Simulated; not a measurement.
Spin states of RhH, started linear. Each multiplicity (1, 3, 5) was relaxed separately, from its own r2SCANh/def2-TZVP with def2 ECPs geometry; that of the singlet:

```xyz
2

Rh    -0.0198    -0.0207    -0.7684
H      0.0198     0.0207     0.7684
```

Charge 0. Energies are electronic, without zero-point terms. Only these multiplicities were tried. The multiplicity alone is fixed; the spatial state is the one that the search reached.

Results with CCSD(T)/def2-TZVP with def2 ECPs (restricted for the singlet, unrestricted otherwise):

| state | ΔE (kcal/mol) | <S²> of the reference | point group | bonding | Hessian |
|---|---|---|---|---|---|
| singlet | 17.0 | 0.00 | C∞v | same bonds | minimum |
| triplet | 0.0 | 2.05 | C∞v | same bonds | minimum |
| quintet | 46.6 | 6.01 | C∞v | same bonds | minimum |

- singlet: Bond lengths (Å): Rh1–H2 1.537.
- triplet: Bond lengths (Å): Rh1–H2 1.548.
- quintet: Distances (Å): Rh1–H2 1.691.

Frozen orbitals beyond the core potentials: 0. Spin–orbit coupling is left out, which matters for heavy atoms.
singlet: The log notes that the restricted HF determinant, a minimum among restricted ones, is lowered by spin polarisation, as is common in HF with low-lying triplets, stretched bonds or diradicals.
singlet: A triplet lies lower and the symmetry allows degenerate orbitals, so this restricted singlet may rest on one determinant of a state that needs two.
